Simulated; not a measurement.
def2 core potentials replace the inner electrons of Sn.

Cartesian coordinates (Å):
SMILES: C[N](C)[Sn]([N](C)C)([N](C)C)[C](C)(C)C
```xyz
41

C     -1.2120    -0.8700    -2.7380
N     -1.4684    -0.7840    -1.3294
C     -2.8406    -0.9887    -0.9579
Sn    -0.1414     0.0492    -0.0377
N     -0.2395     2.0767    -0.2316
C      0.7046     2.9734     0.3692
C     -1.4798     2.6893    -0.6179
N     -0.9520    -0.4400     1.7773
C     -0.9687     0.5232     2.8419
C     -0.9707    -1.8086     2.2113
C      1.8915    -0.6985    -0.3370
C      2.5694     0.0674    -1.4684
C      1.7973    -2.1850    -0.6718
C      2.6502    -0.5056     0.9747
H     -1.7716    -0.1137    -3.3304
H     -0.1430    -0.7230    -2.9600
H     -1.4925    -1.8634    -3.1450
H     -3.5324    -0.2675    -1.4455
H     -2.9595    -0.8803     0.1312
H     -3.1908    -2.0039    -1.2367
H      0.3397     3.4366     1.3127
H      1.6482     2.4580     0.6088
H      0.9601     3.8090    -0.3142
H     -2.1330     1.9546    -1.1143
H     -2.0473     3.1167     0.2375
H     -1.3122     3.5170    -1.3367
H     -1.8818     0.4166     3.4619
H     -0.9704     1.5463     2.4344
H     -0.1021     0.4407     3.5353
H     -0.0818    -2.1043     2.8134
H     -1.0301    -2.4926     1.3488
H     -1.8589    -2.0137     2.8425
H      3.6110    -0.2849    -1.5901
H      2.0607    -0.0815    -2.4335
H      2.6051     1.1509    -1.2780
H      1.2209    -2.3714    -1.5906
H      2.8113    -2.6005    -0.8227
H      1.3258    -2.7619     0.1394
H      2.7630     0.5571     1.2417
H      2.1533    -1.0106     1.8181
H      3.6683    -0.9289     0.8875
```
Charge 0, spin multiplicity 1.

**Question.** What is the computed electron reorganisation energy (four-point), adiabatic ionisation energy (no zero-point term) and total energy (PBE0-D3(BJ)/def2-SVP)?

**Answer.** 
- electron reorganisation energy (four-point) = 3.242 eV
- adiabatic ionisation energy (no zero-point term) = 6.62 eV
- total energy = -21083.27 eV
